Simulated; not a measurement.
Complexes of Cu with 10 d electrons: PBE0-D4/def2-TZVP single points on relaxed structures, gas phase. Binding counts from free atoms in the multiplicity of their measured ground term, without zero-point energy. Names give formal oxidation states. A dash marks a value that wasn't run or was left out as unsound. The structures are stationary points that may keep the symmetry of their start. Remarks come from the PBE and PBE0 runs and from stability tests at other levels; not every state was tested. HOMO above LUMO (over both spins in singlets and doublets, within one spin in higher multiplets; at PBE or PBE0), or a gap under 0.15 eV within one spin, warns that the state may not be the lowest or that an electron is smeared out.

```csv
species,atoms,state,geometry,HOMO (eV),LUMO (eV),gap (eV),vertical IE (eV),vertical triplet (eV),binding per atom (eV),point group (within 0.1 Å),remarks
[Cu(CO)2]+ (CuC2O2⁺),5,singlet,B3LYP-D4/def2-SVP,-14.54,-7.79,6.75,16.89,4.65,–,D∞h,–
Cu(C2H4)(NH2) (C2H6CuN),10,singlet,PBE0-D4/def2-SVP,-5.57,-1.17,4.40,7.51,2.85,3.63,C2v,–
Cu(CO)Cl (CuCClO),4,singlet,r2SCAN-D4/def2-TZVP,-7.88,-2.58,5.30,10.22,4.01,4.11,C∞v,gap within one spin near zero at PBE or PBE0 (+1 doublet)
Cu(py)(NH2) (C5H7CuN2),15,singlet,B3LYP-D4/def2-SVP,-4.82,-1.96,2.86,6.79,2.78,4.44,Cs,"restricted SCF unstable in HF, gap within one spin near zero at PBE or PBE0 (triplet)"
Cu(AsH3)(SiH3) (CuSiAsH6),9,singlet,PBE0-D4/def2-SVP,-6.14,-0.90,5.23,8.05,3.91,2.50,C3,–
Cu(AsH3)(NH2) (CuAsNH5),8,singlet,PBE0-D4/def2-SVP,-5.21,-0.52,4.69,7.27,3.68,2.61,–,–
Cu(THT)F (C4H8CuFS),15,singlet,PBE-D4/def2-SVP,-6.57,-0.69,5.87,8.60,4.25,3.97,–,–
Cu(acnac)(C3H6) (C8H14CuNO),25,singlet,PBE-D4/def2-SVP,-5.72,-0.45,5.26,7.34,3.04,4.33,–,gap within one spin near zero at PBE or PBE0 (+1 doublet)
Cu(PH3)(CN) (CH3CuNP),7,singlet,PBE-D4/def2-SVP,-7.78,-1.40,6.38,9.80,4.60,3.42,C3v,–
Cu(C2H4)(SiH3) (C2H7CuSi),11,singlet,PBE0-D4/def2-SVP,-6.25,-2.02,4.24,8.20,2.97,3.42,–,–
```

The gap (eV) runs from 2.86 (Cu(py)(NH2)) to 6.75 ([Cu(CO)2]+). The vertical IE (eV) runs from 6.79 (Cu(py)(NH2)) to 16.89 ([Cu(CO)2]+). The vertical triplet (eV) runs from 2.78 (Cu(py)(NH2)) to 4.65 ([Cu(CO)2]+).

Wall times, where recorded: r2SCAN-D4/def2-TZVP relaxation (4 atoms), 8 s on 4 threads; PBE0-D4/def2-TZVP single point (31 runs, 4 to 25 atoms), 1.7 s to 1.9 min each on 2 to 4 threads, plus one NVIDIA H100 GPU for 3 of the runs; PBE0-D4/def2-SVP relaxation (4 runs, 8 to 11 atoms), 8.5 to 17 s each on 4 threads; PBE-D4/def2-SVP relaxation (3 runs, 7 to 25 atoms), 5.5 to 22 s each on 4 threads; B3LYP-D4/def2-SVP relaxation (2 runs, 5 to 15 atoms), 5.5 to 73 s each on 2 to 4 threads. They ran on 2 to 4 threads of various AMD EPYC and Arm Neoverse processors, plus one NVIDIA H100 GPU for 3 of the runs. Each time covers all that its run computed. The hosts and some GPUs were shared, and the program was a development build.
